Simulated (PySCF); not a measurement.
C4H9O, charge -1, singlet, at a GFN2-xTB geometry (a state made from the parent by changing its charge), with bond 10-2 at 3.0 times its length; PBE/6-31G run with PySCF.

The PySCF input:
```python
from pyscf import gto, scf, dft

mol = gto.Mole()
mol.atom = '''
    C     2.332188   -0.102224    0.030007
    C     0.870629   -0.440326   -0.248995
    C    -0.058866    0.758330   -0.162425
    C    -1.563589    0.264713   -0.208188
    O    -1.904385   -0.581487    0.711625
    H     2.700374    0.631651   -0.688668
    H     2.440838    0.319133    1.028525
    H     2.962160   -0.991019   -0.037132
    H     0.501031   -1.168336    0.476973
    H     0.611498   -1.790585   -3.231150
    H     0.098950    1.271254    0.790926
    H     0.134277    1.469103   -0.976678
    H    -2.173948    1.249276   -0.213414
    H    -1.695027   -0.121713   -1.292883
'''
mol.basis = '6-31g'
mol.charge = -1
mol.spin = 0
mol.verbose = 4
mol.build()

mf = dft.RKS(mol)
mf.xc = 'pbe'
mf.kernel()
mo_i, mo_e, stable_i, stable_e = mf.stability(internal=True, external=True, return_status=True, nroots=6, tol=1e-6)
print('internally stable:', stable_i, ' externally stable:', stable_e)
if not stable_e:
    umf = mf.to_uhf() if not hasattr(mf, 'xc') else mf.to_uks()
    umf.scf_summary = {}
    umf.kernel(umf.make_rdm1(mo_e, umf.mo_occ))
mf.analyze()
```

Output, abridged:

```
PySCF version 2.14.0

[INPUT] verbose = 4
[INPUT] num. atoms = 14
[INPUT] num. electrons = 42
[INPUT] charge = -1
[INPUT] spin (= nelec alpha-beta = 2S) = 0
[INPUT] symmetry False subgroup None
[INPUT] Mole.unit = angstrom
[INPUT] Symbol           X                Y                Z      unit          X                Y                Z       unit  Magmom
[...]
nuclear repulsion = 174.456711287757
number of shells = 43
number of NR pGTOs = 146
number of NR cGTOs = 63
basis = 6-31g
ecp = {}

******** <class 'pyscf.dft.rks.RKS'> ********
method = RKS
initial guess = minao
damping factor = 0
level_shift factor = 0
DIIS = <class 'pyscf.scf.diis.CDIIS'>
diis_start_cycle = 1
diis_space = 8
diis_damp = 0
SCF conv_tol = 1e-09
SCF conv_tol_grad = None
SCF max_cycles = 50
direct_scf = True
direct_scf_tol = 1e-13
XC library pyscf.dft.libxc version 7.1.2
    S. Lehtola, C. Steigemann, M. J. T. Oliveira, and M. A. L. Marques,  SoftwareX 7, 1–5 (2018)
XC functionals = pbe
    J. P. Perdew, K. Burke, and M. Ernzerhof,  Phys. Rev. Lett. 77, 3865 (1996)
    J. P. Perdew, K. Burke, and M. Ernzerhof,  Phys. Rev. Lett. 78, 1396 (1997)
    J. P. Perdew, K. Burke, and M. Ernzerhof,  Phys. Rev. Lett. 77, 3865 (1996)
    J. P. Perdew, K. Burke, and M. Ernzerhof,  Phys. Rev. Lett. 78, 1396 (1997)
radial grids:
    Treutler-Ahlrichs [JCP 102, 346 (1995); DOI:10.1063/1.469408] (M4) radial grids

becke partition: Becke, JCP 88, 2547 (1988); DOI:10.1063/1.454033
pruning grids: <function nwchem_prune>
grids dens level: 3
symmetrized grids: False
atomic radii adjust function: <function treutler_atomic_radii_adjust>
small_rho_cutoff = 0
Set gradient conv threshold to 3.16228e-05
Initial guess from minao.
tot grids = 158832
init E= -232.606235931384
cycle= 1 E= -232.083995422091  delta_E= 0.522  |g|= 1.18  |ddm|= 3.29
cycle= 2 E= -226.250173044675  delta_E= 5.83  |g|= 3.42  |ddm|= 22.1
cycle= 3 E= -231.935907662274  delta_E= -5.69  |g|= 1.09  |ddm|= 22.1
cycle= 4 E= -231.889920225304  delta_E= 0.046  |g|= 0.89  |ddm|= 2.58
cycle= 5 E= -231.642948401315  delta_E= 0.247  |g|= 1.25  |ddm|= 2.49
cycle= 6 E= -232.430052991889  delta_E= -0.787  |g|= 0.39  |ddm|= 2.53
cycle= 7 E= -231.645378194902  delta_E= 0.785  |g|= 1.21  |ddm|= 2.48
cycle= 8 E= -231.665231912509  delta_E= -0.0199  |g|= 1.19  |ddm|= 0.283
cycle= 9 E= -231.662063704815  delta_E= 0.00317  |g|= 1.19  |ddm|= 0.133
cycle= 10 E= -231.668841035379  delta_E= -0.00678  |g|= 1.19  |ddm|= 0.553
cycle= 11 E= -231.698513443985  delta_E= -0.0297  |g|= 1.15  |ddm|= 0.231
cycle= 12 E= -232.425472023951  delta_E= -0.727  |g|= 0.272  |ddm|= 2.57
cycle= 13 E= -231.949162126981  delta_E= 0.476  |g|= 0.725  |ddm|= 2.07
cycle= 14 E= -232.18292220221  delta_E= -0.234  |g|= 0.563  |ddm|= 0.673
cycle= 15 E= -232.29754987412  delta_E= -0.115  |g|= 0.506  |ddm|= 0.327
cycle= 16 E= -232.033305994441  delta_E= 0.264  |g|= 0.613  |ddm|= 0.725
cycle= 17 E= -232.189189879025  delta_E= -0.156  |g|= 0.582  |ddm|= 0.452
cycle= 18 E= -232.105886905435  delta_E= 0.0833  |g|= 0.605  |ddm|= 0.224
cycle= 19 E= -232.092305004883  delta_E= 0.0136  |g|= 0.611  |ddm|= 0.099
cycle= 20 E= -232.150038293562  delta_E= -0.0577  |g|= 0.61  |ddm|= 0.396
cycle= 21 E= -231.342367094709  delta_E= 0.808  |g|= 1.58  |ddm|= 2.49
cycle= 22 E= -232.022151782085  delta_E= -0.68  |g|= 0.605  |ddm|= 2.52
cycle= 23 E= -231.9170317529  delta_E= 0.105  |g|= 1.08  |ddm|= 2.29
cycle= 24 E= -232.155898650698  delta_E= -0.239  |g|= 0.781  |ddm|= 2.36
cycle= 25 E= -232.416465796978  delta_E= -0.261  |g|= 0.358  |ddm|= 1.56
cycle= 26 E= -232.360339518243  delta_E= 0.0561  |g|= 0.461  |ddm|= 0.281
cycle= 27 E= -232.378856153093  delta_E= -0.0185  |g|= 0.431  |ddm|= 0.0666

cycle= 28 E= -231.776978690904  delta_E= 0.602  |g|= 1.11  |ddm|= 2.29
cycle= 29 E= -232.413492366926  delta_E= -0.637  |g|= 0.414  |ddm|= 2.42
cycle= 30 E= -232.47232869017  delta_E= -0.0588  |g|= 0.224  |ddm|= 0.424
cycle= 31 E= -232.45681195642  delta_E= 0.0155  |g|= 0.291  |ddm|= 0.221
[...]
SCF not converged.
<class 'pyscf.dft.rks.RKS'> wavefunction is stable in the internal stability analysis
<class 'pyscf.dft.rks.RKS'> wavefunction is stable in the real -> complex stability analysis
<class 'pyscf.dft.rks.RKS'> wavefunction has an RHF/RKS -> UHF/UKS instability
internally stable: True  externally stable: False
[...]
cycle= 13 E= -232.192959986271  delta_E= -0.135  |g|= 0.392  |ddm|= 0.32
cycle= 14 E= -232.324915755583  delta_E= -0.132  |g|= 0.36  |ddm|= 1.31
cycle= 15 E= -231.529299705538  delta_E= 0.796  |g|= 0.966  |ddm|= 1.86
cycle= 16 E= -232.090239083134  delta_E= -0.561  |g|= 0.433  |ddm|= 1.68
cycle= 17 E= -232.104420408579  delta_E= -0.0142  |g|= 0.436  |ddm|= 0.0591
cycle= 18 E= -231.7109382855  delta_E= 0.393  |g|= 0.813  |ddm|= 1.61
cycle= 19 E= -232.405504325283  delta_E= -0.695  |g|= 0.257  |ddm|= 1.68
cycle= 20 E= -231.959477452031  delta_E= 0.446  |g|= 0.781  |ddm|= 1.51
cycle= 21 E= -231.730214064537  delta_E= 0.229  |g|= 0.839  |ddm|= 0.448
cycle= 22 E= -231.708798801651  delta_E= 0.0214  |g|= 0.814  |ddm|= 0.643
cycle= 23 E= -232.277092010088  delta_E= -0.568  |g|= 0.441  |ddm|= 1.74
cycle= 24 E= -232.436757265873  delta_E= -0.16  |g|= 0.213  |ddm|= 0.945
cycle= 25 E= -232.470035992369  delta_E= -0.0333  |g|= 0.169  |ddm|= 0.512
cycle= 26 E= -232.484235962422  delta_E= -0.0142  |g|= 0.132  |ddm|= 0.25

cycle= 27 E= -232.299585244062  delta_E= 0.185  |g|=  0.4  |ddm|= 1.19
cycle= 28 E= -232.494815827195  delta_E= -0.195  |g|= 0.0941  |ddm|= 1.18
cycle= 29 E= -232.445838731973  delta_E= 0.049  |g|= 0.253  |ddm|= 0.762
cycle= 30 E= -232.452096617614  delta_E= -0.00626  |g|= 0.242  |ddm|= 0.0417
cycle= 31 E= -232.37583367954  delta_E= 0.0763  |g|= 0.342  |ddm|= 0.331
cycle= 32 E= -232.415933981977  delta_E= -0.0401  |g|= 0.306  |ddm|= 0.183
cycle= 33 E= -232.417989952961  delta_E= -0.00206  |g|= 0.303  |ddm|= 0.0185
cycle= 34 E= -232.48370670108  delta_E= -0.0657  |g|= 0.159  |ddm|= 0.324
cycle= 35 E= -232.492533931019  delta_E= -0.00883  |g|= 0.121  |ddm|= 0.0717
cycle= 36 E= -232.504898272294  delta_E= -0.0124  |g|= 0.0117  |ddm|= 0.234
cycle= 37 E= -232.481438996469  delta_E= 0.0235  |g|= 0.159  |ddm|= 0.329
cycle= 38 E= -232.504200010048  delta_E= -0.0228  |g|= 0.0282  |ddm|= 0.269
cycle= 39 E= -232.504961910174  delta_E= -0.000762  |g|= 0.00468  |ddm|= 0.0526
cycle= 40 E= -232.504983909402  delta_E= -2.2e-05  |g|= 0.00121  |ddm|= 0.00893
cycle= 41 E= -232.504982451556  delta_E= 1.46e-06  |g|= 0.00164  |ddm|= 0.00181
cycle= 42 E= -232.504981575875  delta_E= 8.76e-07  |g|= 0.00196  |ddm|= 0.00809
cycle= 43 E= -232.504985148444  delta_E= -3.57e-06  |g|= 4.44e-05  |ddm|= 0.00434
cycle= 44 E= -232.504985071434  delta_E= 7.7e-08  |g|= 0.000285  |ddm|= 0.000727
cycle= 45 E= -232.504985145087  delta_E= -7.37e-08  |g|= 7.18e-05  |ddm|= 0.00048
cycle= 46 E= -232.504985149926  delta_E= -4.84e-09  |g|= 1.18e-05  |ddm|= 0.000192
cycle= 47 E= -232.50498515001  delta_E= -8.45e-11  |g|= 7.37e-06  |ddm|= 1.41e-05
Extra cycle  E= -232.504985085419  delta_E= 6.46e-08  |g|= 0.000265  |ddm|= 0.000603
SCF not converged.
SCF energy = -232.504985085419 after 50 cycles  <S^2> = 0.90208574  2S+1 = 2.1467051
**** SCF Summaries ****
Total Energy =                        -232.478617867966278
Nuclear Repulsion Energy =             174.456711287756804
One-electron Energy =                 -667.184017330386041
Two-electron Energy =                  260.248688174662959
Two-electron Coulomb Energy =          293.650465975200120
DFT Exchange-Correlation Energy =      -33.401777800537154
**** MO energy ****
[...]
 ** Mulliken pop on meta-lowdin orthogonal AOs  **
 ** Mulliken pop  **
 ** Mulliken atomic charges  **
charge of    0C =     -0.34652
charge of    1C =     -0.28594
charge of    2C =     -0.18169
charge of    3C =      0.04450
charge of    4O =     -0.46042
charge of    5H =      0.10270
charge of    6H =      0.09208
charge of    7H =      0.10275
charge of    8H =      0.10534
charge of    9H =     -0.38756
charge of   10H =      0.09824
charge of   11H =      0.07079
charge of   12H =     -0.03397
charge of   13H =      0.07969

WARN: System has nonzero charge -1; the dipole moment is origin-dependent.
Location of origin: [0. 0. 0.]

Dipole moment(X, Y, Z, Debye):  1.48280,  4.63655,  5.08974
```

The run did not converge; its last values are not results.
